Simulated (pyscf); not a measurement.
## Hydrogen shift: •O–SiH₂–OH -> •O–SiH₂–OH

Gas phase, doublet surface, charge 0. Bonds broken: O1–H6. Bonds formed: O3–H6. Structures and frequencies: ωB97X-D3(BJ)/def2-SVP in PySCF. Correlated levels are frozen-core, on RHF or UHF. ΔMP2 is the change of the MP2 total energy from the triple- to the quadruple-zeta basis.

Transition state (Å):

```xyz
6

O      0.0056     0.1316     0.4995
Si    -1.5432    -0.5206     0.3232
O     -1.0008    -0.4342    -1.2748
H     -2.6669     0.3771     0.6735
H     -1.7361    -1.8834     0.8681
H     -0.0099     0.0213    -0.7196
```

One imaginary mode, 2042i cm⁻¹; descent along it reached the two sides named.

```tsv
bond	change	reactant side (Å)	saddle	product side
O1–H6	breaks	0.963	1.224	3.1
O3–H6	forms	3.1	1.224	0.963
```

Electronic energies relative to the reactant's lowest minimum found (kcal/mol):

```csv
level,barrier,reaction energy,reverse barrier
ωB97X-D3(BJ)/def2-TZVP,33.0,0.0,33.0
PBE/def2-TZVP,24.6,0.0,24.6
r²SCAN/def2-TZVP,28.3,0.0,28.3
B3LYP-D3(BJ)/def2-TZVP,31.1,0.0,31.1
PBE0-D3(BJ)/def2-TZVP,30.3,0.0,30.3
M06-2X/def2-TZVP,33.2,0.0,33.2
ωB97M-D3(BJ)/def2-TZVP,33.2,0.0,33.2
HF/def2-TZVP,54.5,0.0,54.5
MP2/def2-QZVPP,34.1,0.0,34.1
CCSD/def2-TZVPP,36.2,0.0,36.2
CCSD(T)/def2-TZVPP,32.8,0.0,32.8
CCSD(T)/def2-TZVPP + ΔMP2(QZVPP),32.9,0.0,32.9
```

With CCSD(T)/def2-TZVPP + ΔMP2(QZVPP) energies and thermal terms (ideal gas, 1 atm, RRHO with modes under 100 cm⁻¹ raised to 100, one conformer, R ln 2 for rigid chiral ones), in kcal/mol:

| T (K) | ΔH‡ | ΔG‡ | ΔH | ΔG |
|---|---|---|---|---|
| 298 | 29.8 | 31.4 | 0.0 | 0.0 |
| 600 | 29.1 | 33.4 | 0.0 | 0.0 |
| 900 | 28.7 | 35.6 | 0.0 | 0.0 |
| 1200 | 28.3 | 37.9 | 0.0 | 0.0 |

•O–SiH₂–OH lies 22.4 kcal/mol over its isomer HO–SiH•–OH, and others may lie lower still (electronic energy, ωB97M-D3(BJ)). This is the saddle that the search found; another between the same sides may lie lower. The CCSD(T) − MP2 part came from the unnamed code, without density fitting, on the same reference.
